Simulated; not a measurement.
Computed with an electronic-structure code on PBE0-D4/def2-TZVP structures; ΔE is electronic, products minus reactants. CBS: MP2 limit from def2 TZ/QZ plus the TZ coupled-cluster correction, frozen cores. This one scheme is used for every species. DFT in def2-TZVPP. B3LYP here is the variant with VWN-RPA as its local correlation; programs differ in this. HSE06 is defined as in plane-wave codes. Each species was taken in one conformer, which may not be the lowest.

`B[C](=C)[AlH][F]` + PH₃ → `[F][AlH][PH2]` + `BC=C`  (ligand exchange at the Al–C bond)

(1) Is it downhill or uphill in electronic energy at CCSD(T)/CBS, and by how much? (Best estimate.)

(2) What do these levels give: r2SCAN-D4, PBE0-D4, B3LYP-D4, r2SCANh-D4, ωB97X-V, B2PLYP, HSE06, HF/def2-SVP, HF/def2-TZVPP, CCSD/def2-TZVPP, SCS-MP2/def2-QZVPP, CCSD/CBS(def2)? (Best estimate.)

(3) What do rigid-rotor, harmonic-oscillator terms from PBE0-D4/def2-TZVP frequencies (298.15 K, 1 bar) make of the CCSD(T)/CBS value? (Estimate.)

Largest T1 diagnostic among the species: 0.014.

Results:

(1) Computed: Downhill: ΔE = -0.45 eV.

(2) Computed: r2SCAN-D4 -0.50, PBE0-D4 -0.50, B3LYP-D4 -0.43, r2SCANh-D4 -0.49, ωB97X-V -0.43, B2PLYP -0.44, HSE06 -0.52, HF/def2-SVP -0.36, HF/def2-TZVPP -0.40, CCSD/def2-TZVPP -0.42, SCS-MP2/def2-QZVPP -0.41, CCSD/CBS(def2) -0.45 eV.

(3) Computed: ΔZPE = +0.09 eV, ΔH = -0.39 eV, ΔS = 1 J/(mol·K), ΔG = -0.39 eV. Modes under 50 cm⁻¹ make the entropy rough.

The D4 term adds +0.03 eV with B3LYP and +0.02 eV with PBE0; it sums over pairs of atoms, weighted by their polarisabilities, and B3LYP, whose exchange is more repulsive, gets the larger term. At CCSD(T), def2-SVP lies +0.10 eV from the extrapolated value and def2-TZVPP +0.03 eV.

Wall-clock times of runs on species here (4 to 10 atoms): CCSD(T)/def2-SVP single point (4 runs), 0.2 to 3.4 s each; r2SCANh-D4/def2-TZVPP single point (4 runs), 1.4 to 3.6 s each; PBE0-D4/def2-TZVP relaxation (4 runs), 2.5 to 22 s each; PBE0-D4/def2-TZVP vibrational analysis (4 runs), 8.5 s to 2.1 min each. They ran on 2 threads of Intel Xeon Platinum 8581C or Intel Xeon at 2.6 GHz (where recorded). Some hosts were shared with other jobs. The program was a development build.
